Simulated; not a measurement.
The numbers below are computed, except where a source is named.
Ionisation ladder of rutherfordium, from Rf I to Rf XIII. Each ion is in the ground configuration listed by NIST, and IE = E(next ion) - E(this ion). Code: a radial shooting solver on a logarithmic mesh with Libxc functionals. Model: Dirac Kohn-Sham, exchange-only PBE, spin-unpolarised, spherical densities, finite nucleus; open shells fill j = l - 1/2 first; Fermi nuclear charge, rms radius 5.95 fm (estimated from 0.836 A^(1/3) + 0.57 fm).

species	configuration	E (hartree)	IE, Delta-SCF (eV)	-e(HOMO) (eV)	HOMO	<r> HOMO (bohr)	IE, NIST (eV)	kind	error (eV)
Rf I	[Rn] 5f14 6d2 7s2	-38706.3258	5.188	1.721	6d3/2	2.83	6.02	theory	-0.832
Rf II	[Rn] 5f14 6d1 7s2	-38706.1352	13.411	9.021	6d3/2	2.41	14.35	theory	-0.939
Rf III	[Rn] 5f14 7s2	-38705.6423	23.353	19.486	7s1/2	2.87	23.84	theory	-0.487
Rf IV	[Rn] 5f14 7s1	-38704.7841	31.450	27.314	7s1/2	2.74	31.87	theory	-0.420
Rf V	[Rn] 5f14	-38703.6283	62.261	52.930	5f7/2	0.948	64	theory	-1.739
Rf VI	[Rn] 5f13	-38701.3403	81.717	71.797	5f7/2	0.921	77	theory	+4.717
Rf VII	[Rn] 5f12	-38698.3372	102.26	91.818	5f7/2	0.898	102	theory	+0.3
Rf VIII	[Rn] 5f11	-38694.5791	123.80	112.88	5f7/2	0.878	119	theory	+4.8
Rf IX	[Rn] 5f10	-38690.0294	146.25	132.98	6p3/2	1.34	146	theory	+0.2
Rf X	[Rn] 5f9	-38684.6548	169.55	151.55	6p3/2	1.31	169	theory	+0.6
Rf XI	[Rn] 5f8	-38678.4238	193.65	170.70	6p3/2	1.28	193	theory	+0.7
Rf XII	[Rn] 5f7	-38671.3071	218.52	190.41	6p3/2	1.26	225	theory	-6.5
Rf XIII	[Rn] 5f6	-38663.2768	248.38	210.65	6p3/2	1.23	244	theory	+4.4

Reference values: NIST Atomic Spectra Database (exp. = measured, semi-emp. = semi-empirical, theory = theoretical value adopted there). The ionisation energy per charge of the ion left behind rises most, in proportion, at Rf V ([Rn] 5f14), from 7.863 to 12.452 eV. Spin polarisation and multiplet splitting are left out, so open shells lie too high by an amount that depends on their filling.

Beside tabulated values, note that spin-unpolarised runs miss the spin-polarisation part of the exchange energy of open shells.

Timing: 14 timed runs behind this took 0.16 to 0.22 s of wall time each (median 0.18 s), on one thread (processor not recorded).
